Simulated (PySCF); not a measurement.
**Vertical ionisation of several complexes**

Computed with PySCF 2.14.0, PBE0, def2-SVP on the ligands and scalar-relativistic core potentials on the metal (def2; Stuttgart 1997 for actinides; CRENBL for Ra), no spin-orbit coupling, vacuum. One electron is taken off at the relaxed geometry; the lower of the one or two spin states computed is given. Charges are Mulliken's.

```csv
compound,state,point group,M–first ligand (Å),ionisation energy (eV),−ε(HOMO) (eV),state after,change of charge on M (e),spin on M after (e)
Pb(CN)2,singlet,C2v,2.281,10.91,8.89,doublet,0.39,0.25
Lu(Cp)(NC)2,singlet,Cs,2.528,9.57,7.97,doublet,0.11,0.00
BiH3(H2O),singlet,Cs,1.798,9.38,7.15,doublet,0.38,0.52
La(OH)3(NH3),singlet,Cs,2.206,8.74,6.82,doublet,0.28,-0.12
```

**Question.** What follows for compound Hf(NH2)4, state singlet, point group S4, M–first ligand (Å) 2.050?

**Answer.** ionisation energy (eV): 8.31, −ε(HOMO) (eV): 6.52, state after: doublet, change of charge on M (e): 0.19, spin on M after (e): -0.17.

One start shape was tried for each compound. Distances are means of the shortest metal–ligand contacts. Open shells may have lower solutions than those found. Not shown here to be minima: Lu(Cp)(NC)2. Ligands: Cp cyclopentadienyl, NC cyanide bound by N. Where the spin on M lies well between 0 and 1 the hole is shared, which such functionals overdo.

Cost: 15 timed runs behind this (inputs of 5 to 15 atoms) took 1.8 s to 6.4 min of wall time each (median 24 s), on 2 to 4 threads of Arm Neoverse V1 or Intel Xeon Platinum 8259CL (Skylake/Cascade Lake). The hosts were shared, so the times are rough.
